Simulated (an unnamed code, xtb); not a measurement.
Isomers of C3H5GeNO in order of energy

3 gas-phase structures of C3H5GeNO, from a drawn sample of its isomers (lower ones may exist). Each was relaxed with GFN2-xTB:

A. `N#C[C@@H]1O[C@H]1[GeH3]`, a singlet
B. `N#C[C@@]1([GeH3])CO1`, a singlet
C. `N#C[C@@H]1O[C@@H]1[GeH3]`, a singlet

Problem. Make a reasoned guess at their ranking by r2SCAN-D4/def2-SVP single-point energy.

Solution. Calculated order at r2SCAN-D4/def2-SVP: B (0.0), A (1.3), C (2.2) kcal/mol. Less than 1 kcal/mol parts A and C, so the order within that pair means little.

Energies above the lowest of each column, in kcal/mol; the last columns are at B3LYP/def2-SVP geometries:

| structure | GFN2-xTB | HF/STO-3G | r2SCAN-D4/def2-SVP | B3LYP/def2-SVP | CCSD(T)/def2-SVP + ΔMP2/def2-TZVPP |
| --- | --- | --- | --- | --- | --- |
| B | 0.0 | 0.0 | 0.0 | 0.0 | 0.0 |
| A | 1.4 | 0.0 | 1.3 | 0.5 | 1.4 |
| C | 1.3 | 1.1 | 2.2 | 1.2 | 1.6 |

Every level run on B puts it lowest or level with the lowest. ΔMP2 is the change of the MP2 energy from the smaller to the larger basis.

Programs: unnamed code, xtb 6.7.1.

Wall-clock times with 11 atoms in the input: unnamed code (15 runs), 1.6 s to 2.7 min each. They ran on 2 threads of Intel Xeon at 2.5 GHz (Skylake/Cascade Lake). The hosts were shared, and the unnamed code was a development build.
